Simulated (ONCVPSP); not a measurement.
thorium: one change to an ONCV potential, before and after

| Quantity | Value |
| --- | --- |
| Element | thorium (Th) |
| Generator | ONCVPSP 4.0.1 |
| Type | optimised norm-conserving Vanderbilt (ONCV) |
| Functional | PBEsol |
| Relativity | fully relativistic |
| Frozen core | [Xe] 4f14 5d10 |
| Valence charge | 12 |
| Reference configuration | 6s2 6p6 6d2 7s1 (charge +1) |
| Partial waves | 6s+7s: rc 2.45 bohr, ncon 5, nbas 9, qcut 5 1/bohr, 2 projectors; 6p: rc 2.20 bohr, ncon 4, nbas 8, qcut 3.4 1/bohr, 2 projectors, debl 2.6 Ha; 6d: rc 2.65 bohr, ncon 4, nbas 9, qcut 3.2 1/bohr, 3 projectors, debl 0.5 Ha; f scattering state at 0.21 Ha: rc 2.60 bohr, ncon 4, nbas 7, qcut 3.7 1/bohr, 2 projectors, debl 1 Ha |
| Local potential | polynomial inside 2.00 bohr (lpopt 5, dvloc0 0 Ha) |
| Core correction | polynomial model core, fcfact 0.45 |

Open shells are filled in proportion to 2j + 1.

In the f channel the program set the typed energies aside and used -0.346, 0.654 Ha (j = l + 1/2; the other j can differ).

Change: s: rc 3.08.

Cutoffs: the cutoffs (Ha) at which the residual kinetic energy of the hardest occupied pseudo-wave falls to 1 and 0.1 mHa per electron; they do not see the model core or the augmentation charge, which bear on the density cutoff. Errors are all-electron minus pseudo energies relative to the spin-unpolarised reference configuration.

Predict the effect on cutoff, ghosts and configuration errors.

The potential gets neither clearly harder nor softer (26 Ha and 42 Ha → 26 Ha and 42 Ha); the p channel sets the loose cutoff, while the largest relative change is in s, which becomes softer; of the 4 tests that both files solve, the error grows in 3 and shrinks in 1 by more than 15 % and 0.3 meV (median size 1.8 → 3.2 meV); neither file shows a bound ghost.

| quantity | base | changed |
| --- | --- | --- |
| cutoff, loose | 26 Ha | 26 Ha |
| cutoff, tight | 42 Ha | 42 Ha |
| loose cutoff by channel | s 10.0 Ha, p 26 Ha, d 4.5 Ha | s 7.6 Ha, p 26 Ha, d 4.5 Ha |
| bound ghosts | none | none |
| GHOST(+) flags under 300 eV | s at 72.4 eV, p3/2 at 137.4 eV | s at 50.7 eV, p3/2 at 137.4 eV |
| error for 6s2 6p6 6d2 7s2, meV [ΔE -6.93 eV] | -1.2 | -2.1 |
| error for 6s2 6p6 6d2 7s0, meV [ΔE 12.20 eV] | -2.1 | -4.2 |
| error for 6s2 6p6 6d1 7s0, meV [ΔE 30.96 eV] | +1.4 | +0.3 |
| error for 6s2 6p6 6d1 7s2, meV [ΔE -0.72 eV] | -7.9 | -11 |
| p3/2: phases at 2.23 bohr within 0.05 rad from the reference energy up to (Ha; the scan ends near 5) | 2.6 | 2.6 |
| p1/2: phases at 2.23 bohr within 0.05 rad from the reference energy up to (Ha; the scan ends near 5) | 4.7 | 4.7 |
| d5/2: phases at 2.69 bohr within 0.05 rad from the reference energy up to (Ha; the scan ends near 5) | 2.2 | 2.2 |
| d3/2: phases at 2.69 bohr within 0.05 rad from the reference energy up to (Ha; the scan ends near 5) | 4.4 | 4.4 |
| f7/2: phases at 2.64 bohr within 0.05 rad from the reference energy up to (Ha; the scan ends near 5) | 3.0 | 3.0 |
| f5/2: phases at 2.64 bohr within 0.05 rad from the reference energy up to (Ha; the scan ends near 5) | 3.0 | 3.0 |
| rms error of d²Exc/dni dnj with the model core, mHa | 2.07 | 2.07 |

Timing: of two timed runs behind this, the shorter took 8.3 s of wall time and the longer 8.4 s, on one thread (processor not recorded).
